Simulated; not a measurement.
**One step, two centres**

1,2-elimination, with the central atom changed down its group and all else kept; in the first member these bonds form or tighten: C–H; these break or loosen: B–C, H–N.

Gas-phase electronic energies, without zero-point energy, by CCSD(T) at an estimated basis limit (MP2 extrapolated from triple and quadruple zeta, plus CCSD(T) − MP2 in triple zeta); the program, def2-TZVPP and QZVPP, frozen cores, on PBE0-D4/def2-TZVP structures. Extrapolation: Hartree–Fock as exp(−7.88 √X), correlation as X^−2.97. All energies, in kJ/mol, count from the reactant; the end structure is reached by relaxing down from the saddle. Brackets give SMILES, or, where every atom is bracketed, only which atoms are joined. Steps whose reference was doubtful or whose search ended elsewhere are left out.

| reactants | products | saddle | end structure |
| --- | --- | --- | --- |
| CH₅BClN ([CH3][B]([NH2])[Cl]) | BNHCl ([NH][B][Cl]) + CH₄ | 354.5 | 174.2 |
| CH₅AlClN ([CH3][Al]([NH2])[Cl]) | AlNHCl ([NH][Al][Cl]) + CH₄ | ? | 284.3 |

Task: What is the height of the saddle for CH₅AlClN ([CH3][Al]([NH2])[Cl])? (An estimate is asked for; the value comes from the calculation.)

Result: Computed: 324.3 kJ/mol relative to the reactant, the lower of the two.

The T1 diagnostic stays at or below 0.017.

For scale, one of the runs: CCSD(T)/def2-TZVPP, 216 basis functions, launched by `dft run in.yaml --threads 4 --pin off --events-out ev --progress --plain --max-ram 9574MiB`. The run took 45 s on 4 CPU threads of an Arm Neoverse V2 (shared host), with 3 GiB of host memory at its peak.
